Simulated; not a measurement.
The numbers below are computed, except where a source is named.
All-electron atom: Nd in [Xe] 4f4 6s2. Level of theory: Dirac Kohn-Sham, LDA (Slater exchange, VWN5 correlation), spin-unpolarised, spherical densities, finite nucleus; open shells fill j = l - 1/2 first; Fermi nuclear charge, rms radius 4.9123 fm (a radial shooting solver on a logarithmic mesh with Libxc functionals).

Normalised radial functions P(r) = r R(r) (large component), r in bohr:

| r | 5p3/2 | 5d5/2 |
|---|---|---|
| 0.001546 | 0.0011 | 0.0000 |
| 0.002112 | 0.0020 | 0.0000 |
| 0.002885 | 0.0037 | 0.0000 |
| 0.00391 | 0.0064 | 0.0000 |
| 0.005342 | 0.0113 | 0.0001 |
| 0.007298 | 0.0197 | 0.0003 |
| 0.00989 | 0.0329 | 0.0006 |
| 0.01351 | 0.0540 | 0.0015 |
| 0.01846 | 0.0850 | 0.0035 |
| 0.02502 | 0.1249 | 0.0076 |
| 0.03418 | 0.1699 | 0.0161 |
| 0.04669 | 0.2016 | 0.0322 |
| 0.06328 | 0.1897 | 0.0584 |
| 0.08645 | 0.0987 | 0.0963 |
| 0.1181 | -0.0757 | 0.1355 |
| 0.1601 | -0.2507 | 0.1496 |
| 0.2187 | -0.2764 | 0.1026 |
| 0.2987 | -0.0354 | -0.0221 |
| 0.4049 | 0.3194 | -0.1692 |
| 0.5531 | 0.4296 | -0.2325 |
| 0.7556 | 0.0627 | -0.1199 |
| 1.024 | -0.5080 | 0.1251 |
| 1.399 | -0.8534 | 0.3878 |
| 1.911 | -0.7663 | 0.5433 |
| 2.59 | -0.4515 | 0.5565 |
| 3.539 | -0.1720 | 0.4667 |
| 4.835 | -0.0401 | 0.3279 |
| 6.552 | -0.0053 | 0.1870 |
| 8.951 | -0.0003 | 0.0770 |
| 12.23 | 0.0000 | 0.0210 |

5p3/2: eigenvalue -21.196 eV, 3 radial nodes at r = 0.104, 0.308, 0.782 bohr, <r> = 1.76 bohr, 90 % of the charge inside 2.60 bohr. 5d5/2 (empty): eigenvalue -1.977 eV, 2 radial nodes at r = 0.285, 0.888 bohr, <r> = 3.34 bohr, 90 % of the charge inside 5.52 bohr.

Time and hardware: the calculation behind this took 0.12 s on one thread (processor not recorded).
